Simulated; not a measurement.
`CC[CH2][GeH3]` + `C#CC` → `C#CC[CH2][GeH3]` + ethane  (formal exchange of groups at a C–C bond)

Program: an electronic-structure code. Geometries: PBE0-D4/def2-TZVP. ΔE: electronic, gas phase. CCSD(T)/CBS is the MP2 limit (def2-TZVPP, def2-QZVPP) plus CCSD(T) − MP2 in def2-TZVPP, frozen cores. This one scheme is used for every species. DFT in def2-TZVPP. For Ge outer-core shells are correlated without core-valence functions, which leaves a few kJ/mol of doubt a bond. Scalar relativity is left out up to krypton. Each species was taken in one conformer, which may not be the lowest.

`CC[CH2][GeH3]`:

Z-matrix (Å, degrees):
```
C
C 1 1.520
H 1 1.094 2 111.0
H 1 1.093 2 111.5 3 120.2
H 1 1.094 2 111.0 3 -119.5
C 2 1.523 1 112.8 3 59.7
H 2 1.096 1 109.4 3 -62.5
H 2 1.096 1 109.4 3 -178.0
Ge 6 1.959 2 113.5 1 179.9
H 6 1.095 2 110.4 1 58.7
H 6 1.095 2 110.4 1 -58.8
H 9 1.541 6 110.1 2 -59.8
H 9 1.540 6 111.0 2 179.9
H 9 1.541 6 110.1 2 59.5
```

`C#CC`:

```xyz
7

C     1.530    0.720    0.173
C     0.450    0.212    0.051
C    -0.854   -0.402   -0.096
H     2.488    1.171    0.281
H    -1.413    0.062   -0.913
H    -0.760   -1.469   -0.314
H    -1.441   -0.294    0.819
```

`C#CC[CH2][GeH3]`:

Cartesian coordinates in Å:
```
C -2.268 1.306 -1.808
C -1.640 0.805 -0.916
C -0.851 0.196 0.142
C 0.596 -0.069 -0.281
Ge 1.666 -0.894 1.140
H -2.831 1.751 -2.594
H -0.873 0.851 1.021
H -1.332 -0.739 0.449
H 1.076 0.866 -0.579
H 0.615 -0.725 -1.155
H 3.104 -1.138 0.655
H 1.040 -2.238 1.554
H 1.700 0.028 2.373
```

`CC`:

```xyz
8

C    -0.040    0.443    0.615
C     0.040   -0.443   -0.615
H    -0.275    1.476    0.348
H    -0.813    0.099    1.306
H     0.907    0.453    1.161
H     0.275   -1.476   -0.348
H     0.813   -0.099   -1.306
H    -0.907   -0.454   -1.161
```

(1) Is it downhill or uphill in electronic energy at CCSD(T)/CBS, and by how much? (Estimate.)

(2) What do these levels give: PBE-D4, ωB97X-V, SCS-MP2/def2-TZVPP, HF/def2-QZVPP, MP2/def2-QZVPP, MP2/CBS(def2)? (An estimate is asked.)

Largest T1 diagnostic among the species: 0.011.

Answers

(1) Computed: Uphill: ΔE = +3.6 kJ/mol.

(2) The program gave: PBE-D4 3.9, ωB97X-V 3.8, SCS-MP2/def2-TZVPP 1.9, HF/def2-QZVPP 2.7, MP2/def2-QZVPP 2.6, MP2/CBS(def2) 2.9 kJ/mol.

Wall-clock times of runs on species here (7 to 14 atoms): PBE0-D4/def2-TZVPP single point (4 runs), 0.65 to 3.3 s each on 2 to 4 threads, plus one NVIDIA H100 GPU for one of the runs; wB97X-V/def2-TZVPP single point (4 runs), 2.1 to 7 s each on 2 to 4 threads, plus one NVIDIA H100 GPU for one of the runs; MP2/def2-QZVPP single point (2 runs), 4.1 to 27 s each on 2 to 4 threads, plus one NVIDIA H100 GPU for one of the runs; CCSD(T)/def2-QZVPP single point, 4.8 min on 2 threads. They ran on various AMD EPYC, Arm Neoverse and Intel Xeon processors (where recorded). Some hosts and some GPUs were shared, so the times are rough. The program was a development build.
